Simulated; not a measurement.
Results of a calculation; reference values are marked as such.
The curium ion Cm4+, configuration [Rn] 5f6 (the NIST ground configuration).

Code: a radial shooting solver on a logarithmic mesh with Libxc functionals. Model: non-relativistic Kohn-Sham, BLYP, spin-polarised, spherical densities, point nucleus; open shells are filled with parallel spins first (spin-orbit coupling, left out, can overturn this in heavy ions); relativity is left out, which matters for an element this heavy.

Energy parts (eV):
| part | energy |
|---|---|
| total | -772670.14 |
| kinetic | 772547.60 |
| electron-nucleus | -1829047.03 |
| Hartree | 296521.93 |
| exchange-correlation | -12692.64 |

Orbitals (lengths in bohr, moments of r in powers of bohr):
1s down: occ. 1; eigenvalue (eV) -109797.4; <r^2> 0.0003312
1s up: occ. 1; eigenvalue (eV) -109797.4; <r^2> 0.0003312
2s up: occ. 1; eigenvalue (eV) -19244.68; <r^2> 0.005069
2s down: occ. 1; eigenvalue (eV) -19244.60; <r^2> 0.005069
2p up: occ. 3; eigenvalue (eV) -18648.76; <r^2> 0.003717
2p down: occ. 3; eigenvalue (eV) -18648.71; <r^2> 0.003717
3s up: occ. 1; eigenvalue (eV) -4950.052; <r^2> 0.03035
3s down: occ. 1; eigenvalue (eV) -4948.945; <r^2> 0.03034
3p up: occ. 3; eigenvalue (eV) -4655.676; <r^2> 0.02762
3p down: occ. 3; eigenvalue (eV) -4654.659; <r^2> 0.02762
3d up: occ. 5; eigenvalue (eV) -4105.348; <r^2> 0.02081
3d down: occ. 5; eigenvalue (eV) -4104.600; <r^2> 0.02080
4s up: occ. 1; eigenvalue (eV) -1307.789; <r^2> 0.1344
4s down: occ. 1; eigenvalue (eV) -1307.373; <r^2> 0.1343
4p up: occ. 3; eigenvalue (eV) -1169.845; <r^2> 0.1343
4p down: occ. 3; eigenvalue (eV) -1169.400; <r^2> 0.1342
4d up: occ. 5; eigenvalue (eV) -912.0308; <r^2> 0.1318
4d down: occ. 5; eigenvalue (eV) -911.4925; <r^2> 0.1317
4f up: occ. 7; eigenvalue (eV) -553.2443; <r^2> 0.1208
4f down: occ. 7; eigenvalue (eV) -552.3883; <r^2> 0.1207
5s up: occ. 1; eigenvalue (eV) -320.6972; <r^2> 0.5538
5s down: occ. 1; eigenvalue (eV) -317.0085; <r^2> 0.5515
5p up: occ. 3; eigenvalue (eV) -265.7295; <r^2> 0.5990
5p down: occ. 3; eigenvalue (eV) -261.8986; <r^2> 0.5966
5d up: occ. 5; eigenvalue (eV) -168.7015; <r^2> 0.7283
5d down: occ. 5; eigenvalue (eV) -164.6360; <r^2> 0.7267
6s up: occ. 1; eigenvalue (eV) -77.2876; <r^2> 2.574
6s down: occ. 1; eigenvalue (eV) -74.9239; <r^2> 2.645
6p up: occ. 3; eigenvalue (eV) -60.8078; <r^2> 3.123
6p down: occ. 3; eigenvalue (eV) -58.9092; <r^2> 3.229
5f up: occ. 6; eigenvalue (eV) -55.6049; <r^2> 1.330
5f down: occ. 0; eigenvalue (eV) -51.7151; <r^2> 1.383

The highest occupied level is 5f up at -55.605 eV. Summed over all electrons, <r^2> = 48.77 bohr^2, which gives a Langevin (diamagnetic) susceptibility term of -38.6 x 10^-6 cm^3/mol. The density falls to 0.001 e/bohr^3 at r = 3.37 bohr. The electron density at the nucleus is 6.396e+05 e/bohr^3. The spin density at the nucleus is -0.497 e/bohr^3 (1s 0.005, 2s -0.435, 3s -1.035, 4s 0.151, 5s -4.100, 6s 4.918).

Cost: the calculation behind this took 0.33 s of wall time on one thread (processor not recorded).
